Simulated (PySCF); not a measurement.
Species: [closo-1-(CCH)B5H4]2-, C2H5B5 (charge -2).
Geometry (PBE0-D3(BJ)/def2-SVP, Å), atoms numbered from 1 in this order:
```
atom  x, y, z in Å
B1    -0.342    0.203    1.261
B2     0.186   -1.278    0.335
B3     0.320    0.284   -0.288
B4    -1.255   -1.206    1.194
B5    -1.253   -0.312   -0.232
H6    -0.177    0.997    2.187
H7     0.973   -2.212    0.174
C8     1.233    1.149   -1.143
C9     1.976    1.853   -1.840
H10    2.619    2.464   -2.442
H11   -1.997   -1.897    1.882
H12   -2.167   -0.129   -1.036
```

The closed-shell ground state was solved at several levels (PySCF, density fitting, gas phase, non-relativistic). Whether so highly charged an anion holds all its electrons in the gas phase wasn't checked; a finite basis holds them in any case. The ion is multiply charged and computed without counter-ions or solvent. The geometry's basis has no diffuse functions, a weakness for an anion. The HOMO energy is positive, so at this level the finite basis confines the outermost electrons. No diffuse functions stand in pcJ-1 and pcSseg-1, which bears on an anion's orbital energies.

```csv
level,basis functions,total energy (Eh),HOMO (eV),LUMO (eV),gap (eV)
B3LYP/pcJ-1,239,-203.3419,4.07,8.20,4.13
wB97X-D/pcSseg-1,144,-203.2140,2.17,10.32,8.15
```

Question: Estimate the row for PBE0/pcSseg-1, a basis of 144 functions; the other rows only guide the guess.

Answer: Total energy -203.0254 Eh, HOMO 3.84 eV, LUMO 8.57 eV, gap 4.73 eV.

Question: Over all these levels, which gives the widest orbital gap and which the narrowest?

Answer: wB97X-D/pcSseg-1 (range-separated hybrid) has the widest, 8.15 eV, and B3LYP/pcJ-1 (global hybrid, 20 % exact exchange) the narrowest, 4.13 eV. Functional and basis both differ between the two, so the spread mixes both effects.

wB97X-D is run here without its empirical dispersion term; that term would change no orbital, density or response property at a fixed geometry.

Wall time of the runs with 12 atoms in the input: wB97X-D/pcSseg-1 NMR shielding, 25 s; PBE0/pcSseg-1 NMR shielding, 32 s; B3LYP/pcJ-1 indirect spin-spin coupling, 73 s. They ran on one thread of Arm Neoverse N1. Each time covers all that its run computed. The hosts were shared with other jobs.
